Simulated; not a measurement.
A nudged elastic band was laid between two geometries of AlBrClH₃ (6 atoms, charge 0, multiplicity 1).

Theory: RKS B3LYP-D4/def2-SVP.

```yaml
movable_images: 7
climbing_image: yes
spring: 5.0 eV/Å²
optimiser: quadratic models (default)
start_path: through a guess of the saddle point
force_threshold: 0.05 eV/Å
iteration_limit: 60
end_points: relaxed
```

First end point:

```xyz
6
Properties=species:S:1:pos:R:3
Al 0.060 0.215 0.030
H 0.149 0.944 1.426
H 1.291 -0.049 -0.921
Cl -1.891 0.048 -0.812
Br 0.236 -2.409 1.144
H -0.902 -2.252 2.002
```

Last end point:

```xyz
6
Properties=species:S:1:pos:R:3
Al 0.002 -0.739 -0.238
H -0.547 0.245 1.883
H 1.335 0.063 -0.384
Cl -1.831 0.141 -0.797
Br 0.026 -2.939 0.277
H -0.042 -0.273 2.129
```

(1) Which bonds break or form, and what moves?

(2) What energy profile does the band end with?

(3) What is the geometry of the highest image?

(4) What are the harmonic wavenumbers there?

The band took 7 iterations and roughly 5 core-minutes.

Results:

(1) Bonds broken: Al1–H2, Br5–H6. Bonds formed: H2–H6. AlBrClH3 becomes AlBrClH + H2.

(2) The run converged. The highest image is number 4 of 0 to 8, 0.192 eV above the first end and 1.374 eV above the last; the last end lies 1.182 eV below the first. A vibrational analysis at the climbing image gives one clearly imaginary mode, 478i cm⁻¹: a first-order saddle point. The orbitals stay closed-shell, which can raise the energy where a bond breaks towards radicals; this wasn't checked here.

```csv
image,path coordinate (Å),energy (eV),Al1–H2 (Å),Br5–H6 (Å),H2–H6 (Å)
0,0.00,0.000,1.58,1.43,3.41
1,0.52,0.006,1.58,1.43,3.09
2,1.03,0.027,1.58,1.43,2.60
3,1.55,0.109,1.59,1.44,1.97
4,2.06,0.192,1.64,1.55,1.37
5,2.51,-0.289,1.80,1.91,0.92
6,2.97,-0.972,2.08,2.35,0.78
7,3.42,-1.165,2.32,2.84,0.77
8,3.88,-1.182,2.40,3.25,0.76
```

(3) 
```xyz
6
Properties=species:S:1:pos:R:3:forces:R:3
Al -0.078 -0.103 0.033 -0.02 0.00 -0.02
H -0.174 0.178 1.644 0.00 0.01 -0.01
H 1.304 0.064 -0.690 -0.01 0.00 0.01
Cl -1.913 0.115 -0.989 0.02 0.00 0.01
Br -0.052 -2.575 1.105 0.01 -0.02 -0.01
H -0.144 -1.181 1.767 0.00 0.01 0.01
```

(4) 478i, 87, 241, 423, 524, 575, 678, 879, 933, 1497, 1839, 1998 cm⁻¹.

The run took 2.8 min on 2 threads of Arm Neoverse N1, with other jobs on the host, peak memory 0.18 GiB.
